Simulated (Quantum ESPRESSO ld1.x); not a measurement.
Question: The mean radii <r> (bohr) of the occupied orbitals of an atom or ion are listed with their occupations. Method: Dirac Kohn-Sham, PBEsol, spin-unpolarised, spherical densities, point nucleus; computed with ld1.x of Quantum ESPRESSO 7.5.

orbital  occ.      <r>
1s1/2       2  0.01197
2s1/2       2  0.04937
2p1/2       2  0.03949
2p3/2       4  0.05090
3s1/2       2   0.1292
3p1/2       2   0.1208
3p3/2       4   0.1411
3d3/2       4   0.1211
3d5/2       6   0.1269
4s1/2       2   0.2781
4p1/2       2   0.2751
4p3/2       4   0.3135
4d3/2       4   0.3066
4d5/2       6   0.3175
4f5/2       6   0.2988
4f7/2       8   0.3039
5s1/2       2   0.5510
5p1/2       2   0.5637
5p3/2       4   0.6296
5d3/2     3.2   0.6617
5d5/2     4.8   0.6797

Name the element and its charge. Open shells, if any, are shared by 2j + 1.

Answer: Z = 100, fermium, charge +24: Fm24+ in [Xe] 4f14 5d8. The 1s radius gives Z: for a bare nucleus <r> = (2 gamma + 1)/(2Z) with gamma = sqrt(1 - (Z/c)^2), 0.01184 bohr for Z = 100, and screening makes it slightly larger (0.01197 here). The occupations add up to 76, and the charge is Z minus that.

Run time: the calculation behind this took 0.72 s of wall time on one thread (processor not recorded).
